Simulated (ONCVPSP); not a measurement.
## protactinium: one change to an ONCV potential, before and after

- Element: Pa (Z = 91)
- Generator: ONCVPSP 4.0.1
- Type: optimised norm-conserving Vanderbilt (ONCV)
- Functional: revPBE
- Relativity: scalar-relativistic
- Frozen core: [Xe] 4f14
- Valence charge: 23
- Reference configuration: 5d10 5f2 6s2 6p6 6d1 7s1.75 7p0.25
- Partial waves: 6s+7s: rc 2.25 bohr, ncon 4, nbas 7, qcut 5.2 1/bohr, 2 projectors; 6p+7p: rc 2.85 bohr, ncon 3, nbas 6, qcut 3.8 1/bohr, 2 projectors; 5d+6d: rc 1.65 bohr, ncon 5, nbas 10, qcut 9.2 1/bohr, 2 projectors; 5f: rc 1.75 bohr, ncon 4, nbas 9, qcut 8.2 1/bohr, 1 projector
- Local potential: polynomial inside 1.25 bohr (lpopt 5, dvloc0 1 Ha)
- Core correction: none

All-electron outer shells of the reference configuration (revPBE, scalar-relativistic, ld1.x):

```
shell  level (eV)  outermost node (bohr)  outermost maximum (bohr)
   5s     -294.97                   0.38                      0.65
   5p     -197.25                   0.41                      0.71
   5d      -93.44                   0.43                      0.82
   6s      -46.00                   0.80                      1.39
   6p      -22.73                   0.91                      1.65
   7s       -4.33                   1.79                      3.54
   5f       -2.67                   0.45                      1.11
   6d       -2.60                   1.10                      2.46
   7p       -1.31                   2.27                      4.96
```

Change: all radii scaled by about 1.21 (s 2.74, p 3.46, d 2.00, f 2.12 bohr); local potential polynomial inside 1.52 bohr (lpopt 5, dvloc0 1 Ha).

Cutoffs: the cutoffs (Ha) at which the residual kinetic energy of the hardest occupied pseudo-wave falls to 1 and 0.1 mHa per electron; they do not see the model core or the augmentation charge, which bear on the density cutoff. Errors are all-electron minus pseudo energies relative to the spin-unpolarised reference configuration.

Q: Predict the effect on cutoff, ghosts and configuration errors.

A: The potential gets softer (35 Ha and 41 Ha → 31 Ha and 35 Ha); the bound ghosts move from p, s to s; the lowest positive-energy flag moves from none to p at 49.0 eV; the number of tests with a reliable result goes from 3 to 4; of the 3 tests that both files solve, the error grows in 1 and shrinks in 0 by more than 15 % and 0.3 meV (median size 3.2 → 3.5 meV). A larger radius leaves more room for a smooth pseudo-wave, so fewer plane waves are needed.

```csv
quantity,base,changed
"cutoff, loose",35 Ha,31 Ha
"cutoff, tight",41 Ha,35 Ha
loose cutoff by channel,"s 10 Ha, p 4.6 Ha, d 35 Ha, f 30 Ha","s 7.8 Ha, p 4.6 Ha, d 31 Ha, f 26 Ha"
bound ghosts,"s, p",s
GHOST(+) flags under 300 eV,none,p at 49.0 eV
tests with a reliable result,3 of 4,4 of 4
"error for 5d10 5f2 6s2 6p6 6d1 7s2 7p0, meV [ΔE -0.75 eV]",+0.4,+0.3
"error for 5d10 5f2 6s2 6p6 6d1 7s1 7p0, meV [ΔE 5.77 eV]",-3.2,-3.5
"error for 5d10 5f2 6s2 6p6 6d1 7s0 7p0, meV [ΔE 17.46 eV]",-8.4,-10
```

 A true bound ghost makes a file unfit for plane-wave use even where its test errors are small: the radial tests pick states by their node count and pass the ghost by.

Two timed runs behind this took 5.7 s of wall time each, on one thread (processor not recorded).
